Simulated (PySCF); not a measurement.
## Peak assignment

Cartesian coordinates in Å; atom numbers follow the order of the lines, from 1:
```xyz
20

C     3.461   -0.063    0.566
C     2.254    0.410    0.237
C     1.019   -0.390    0.267
N     1.167   -1.668    0.642
N     0.137   -2.467    0.701
C    -1.069   -2.013    0.383
C    -1.335   -0.698   -0.019
C    -2.742   -0.301   -0.353
C    -0.235    0.168   -0.081
Si   -0.369    1.989   -0.588
H     3.574   -1.103    0.880
H     4.346    0.576    0.524
H     2.160    1.454   -0.077
H    -1.879   -2.747    0.456
H    -3.098    0.508    0.302
H    -2.822    0.062   -1.389
H    -3.425   -1.154   -0.239
H    -1.785    2.349   -0.877
H     0.450    2.245   -1.811
H     0.133    2.864    0.514
```

All values are calculated (PySCF 2.14): PBE0-D3(BJ)/def2-SVP structure, NMR shieldings at CAM-B3LYP/pcSseg-1/GIAO. Non-relativistic, a single conformation, in vacuum, fast rotation and ring inversion assumed for equivalent nuclei.

Scale: TMS for 13C (σ = 182.45 ppm), 1H (σ = 31.33 ppm) (reference shieldings calculated alike).

(1) Assign these signals to the numbered atoms. 13C{1H} NMR (computed): δ 166.4 (C), 158.7 (CH), 150.2 (C), 142.4 (CH), 135.1 (CH2), 130.8 (C), 22.7 (CH3).

(2) Assign these signals to the numbered atoms. 1H NMR (600 MHz, computed): δ 8.91 (s, 1H), 7.92 (m, 1H), 6.79 (m, 1H), 6.06 (m, 1H), 4.45 (s, 3H), 2.36 (s, 3H).

## Answers

(1) 
```tsv
δ (ppm)	atoms	environment	reason
166.4	C3	substituted aromatic carbon next to a ring nitrogen	–
158.7	C6	aromatic CH next to a ring nitrogen	the adjacent pyridine-type nitrogen withdraws density from it
150.2	C7	substituted aromatic carbon	–
142.4	C2	alkene CH	as expected for a trigonal carbon in a double bond
135.1	C1	terminal =CH2 carbon	an sp2 carbon of a C=C bond
130.8	C9	substituted aromatic carbon	–
22.7	C8	methyl carbon on an aromatic ring	saturated and bonded to C and H only
```

(2) 
| δ (ppm) | atoms | environment | reason |
| --- | --- | --- | --- |
| 8.91 | H14 | hydrogen on an aromatic CH next to a ring nitrogen | ring current plus the neighbouring ring nitrogen |
| 7.92 | H11 | hydrogen on a terminal =CH2 carbon | olefinic region |
| 6.79 | H13 | hydrogen on an alkene CH | a vinylic proton, deshielded by the sp2 carbon and the C=C anisotropy |
| 6.06 | H12 | hydrogen on a terminal =CH2 carbon | a vinylic proton, deshielded by the sp2 carbon and the C=C anisotropy |
| 4.45 | H18/H19/H20 | hydrogen on a silicon bonded to C | – |
| 2.36 | H15/H16/H17 | hydrogen on a methyl carbon on an aromatic ring | benzylic-type position, deshielded by the ring |

Shifts are as computed, not scaled to solution data. Of 1328 compounds with measured shifts, 309 miss one by over three times the rms of a fit or turn the order of signals round; such compounds aren't used in these exercises. Signals without a measured value on file couldn't be tested in this way. No couplings were computed; multiplicities are counted from neighbouring protons, with m where these are inequivalent, close in shift, in a saturated or five-membered ring or joined by F or P, and br s for small geminal =CH2 splittings.

Cost: the CAM-B3LYP/pcSseg-1 NMR shielding run behind this (20 atoms in its input) took 50 s of wall time on one thread of Arm Neoverse V2, with a peak memory of 1.3 GiB. The host was shared with other jobs, which can slow a run.
